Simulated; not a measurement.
The numbers below are computed, except where a source is named.
Hs VIII, 101 electrons, occupied as [Rn] 5f14 6d1. Level of theory: scalar-relativistic Kohn-Sham, PBE, spin-unpolarised, spherical densities, point nucleus (a radial shooting solver on a logarithmic mesh with Libxc functionals).

Unscreened Slater integrals over Kohn-Sham orbitals (hartree).

\begin{tabular}{lr}
integral & value \\ \hline
F0(6d,6d) & 0.56297 \\
F2(6d,6d) & 0.30977 \\
F4(6d,6d) & 0.21214 \\
F0(6d,5f) & 0.68419 \\
F2(6d,5f) & 0.22679 \\
F4(6d,5f) & 0.11837 \\
G1(6d,5f) & 0.085755 \\
G3(6d,5f) & 0.076869 \\
G5(6d,5f) & 0.062012 \\
F0(6d,6p) & 0.62427 \\
F2(6d,6p) & 0.32175 \\
G1(6d,6p) & 0.36759 \\
G3(6d,6p) & 0.23493 \\
F0(6d,6s) & 0.65791 \\
G2(6d,6s) & 0.18232 \\
F0(5f,5f) & 1.1415 \\
F2(5f,5f) & 0.58085 \\
F4(5f,5f) & 0.38612 \\
F6(5f,5f) & 0.28639 \\
F0(5f,6p) & 0.84070 \\
F2(5f,6p) & 0.35018 \\
G2(5f,6p) & 0.17974 \\
G4(5f,6p) & 0.14190 \\
F0(5f,6s) & 0.97629 \\
G3(5f,6s) & 0.27028 \\
F0(6p,6p) & 0.72501 \\
F2(6p,6p) & 0.40084 \\
F0(6p,6s) & 0.78999 \\
G1(6p,6s) & 0.47276 \\
F0(6s,6s) & 0.88898 \\
\end{tabular}

Derived for the open shells (J is the average intra-shell exchange parameter used in DFT+U). 6d: Racah B = F2/49 - 5 F4/441 = 0.003917 hartree, C = 35 F4/441 = 0.01684 hartree, C/B = 4.30, F4/F2 = 0.685, J = (F2 + F4)/14 = 0.03728 hartree.

The calculation behind this took 0.26 s of wall time on one thread (processor not recorded).
